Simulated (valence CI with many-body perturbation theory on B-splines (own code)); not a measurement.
Forbidden lines of Fr54+

Level of theory: configuration interaction combined with many-body perturbation theory (CI+MBPT): five valence electrons over a frozen Dirac-Fock core [Ar] 3d10, a basis of 11 s, 11 p, 10 d, 8 f, 5 g, 2 h functions for each j, with the one-electron correlation potential Σ1, the two-electron term Σ2, the three-electron term Σ3, Breit, model QED; selected CI, second order for the rest, scaled by the run's own slope (own B-spline code, finite nucleus).

No measured spectrum was set against this ion. As an estimate, large intervals hold to a few tenths of a per cent, small ones and those within an open d or f shell to about a per cent. Among the levels kept, up to 2100 cm⁻¹ of a level comes from second order outside the variational space, and about a tenth of that is noise between levels of different J, which matters for small intervals.

Lines 1 to 20 of 20 in falling wavelength, among levels below 895.81 eV, chosen from the decays that carry over 1 % of a level's rate. Wavelengths and rates use the calculated energies. Electric multipoles are in the length gauge with retardation, E1 and E2 with the static RPA response of the core. M1 uses the relativistic operator with retardation. Weak lines are less certain than strong ones. Lines between different terms over intervals too small for the method are left out, as are lines whose strength nearly cancels.

Levels are named by their leading jj configuration (3d3/2^4 stands for four electrons in 3d with j = 3/2), which in mixed levels can hold well under half, so a name can repeat and another be missing. Letters in brackets count levels of one name in rising energy.

```tsv
λ vac (nm)	Upper	Lower	Type	A (s⁻¹)	Branch %
25.79	(4s^2 4p1/2 4p3/2 4d5/2) J=9/2	(4s^2 4p1/2 4p3/2 4d3/2) J=7/2	M1	6.53e+05	15.6
6.012	(4s^2 4p3/2^2 4d5/2) J=9/2	(4s^2 4p1/2 4p3/2 4d5/2) J=7/2 [b]	M1	2.87e+07	14.9
5.905	(4s^2 4p1/2 4p3/2 4d5/2) J=7/2 [a]	(4s^2 4p1/2^2 4d5/2) J=5/2	M1	5.75e+07	3.7
5.695	(4s^2 4p1/2 4p3/2 4d5/2) J=9/2	(4s^2 4p1/2^2 4d5/2) J=5/2	E2	3.50e+06	83.5
5.642	(4s^2 4p3/2^2 4d5/2) J=5/2 [a]	(4s^2 4p1/2 4p3/2 4d5/2) J=3/2 [b]	M1	3.74e+07	1.7
5.630	(4s^2 4p1/2 4p3/2^2) J=3/2	(4s^2 4p1/2^2 4p3/2) J=3/2	M1	1.01e+08	98.0
5.630	(4s^2 4p1/2 4p3/2^2) J=3/2	(4s^2 4p1/2^2 4p3/2) J=3/2	E2	2.03e+06	2.0
5.598	(4s^2 4p3/2^3) J=3/2	(4s^2 4p1/2 4p3/2^2) J=1/2	M1	2.52e+07	7.9
5.545	(4s^2 4p3/2^2 4d5/2) J=9/2	(4s^2 4p1/2 4p3/2 4d5/2) J=9/2	M1	4.29e+07	22.4
5.545	(4s^2 4p3/2^2 4d5/2) J=9/2	(4s^2 4p1/2 4p3/2 4d5/2) J=9/2	E2	4.11e+06	2.1
5.462	(4s^2 4p1/2 4p3/2^2) J=5/2	(4s^2 4p1/2^2 4p3/2) J=3/2	M1	1.72e+07	66.8
5.462	(4s^2 4p1/2 4p3/2^2) J=5/2	(4s^2 4p1/2^2 4p3/2) J=3/2	E2	7.75e+06	30.1
5.386	(4s^2 4p3/2^3) J=3/2	(4s^2 4p1/2 4p3/2^2) J=5/2	M1	2.79e+07	8.8
5.386	(4s^2 4p3/2^3) J=3/2	(4s^2 4p1/2 4p3/2^2) J=5/2	E2	1.31e+07	4.1
5.360	(4s^2 4p3/2^2 4d5/2) J=9/2	(4s^2 4p1/2 4p3/2 4d5/2) J=7/2 [a]	M1	3.39e+07	17.7
5.360	(4s^2 4p3/2^2 4d5/2) J=9/2	(4s^2 4p1/2 4p3/2 4d5/2) J=7/2 [a]	E2	3.65e+06	1.9
5.260	(4s^2 4p1/2 4p3/2^2) J=1/2	(4s^2 4p1/2^2 4p3/2) J=3/2	M1	5.72e+07	89.7
5.260	(4s^2 4p1/2 4p3/2^2) J=1/2	(4s^2 4p1/2^2 4p3/2) J=3/2	E2	6.57e+06	10.3
5.232	(4s^2 4p3/2^3) J=3/2	(4s^2 4p1/2 4p3/2^2) J=3/2	M1	1.15e+08	36.0
4.997	(4s^2 4p3/2^2 4d5/2) J=5/2 [a]	(4s^2 4p1/2 4p3/2 4d5/2) J=7/2 [a]	M1	6.29e+07	2.8
```

Cost: the calculation behind this needed 3.7 min (wall time) on one thread of Intel Xeon 6975P-C (Granite Rapids). The host was shared, so the time is rough.
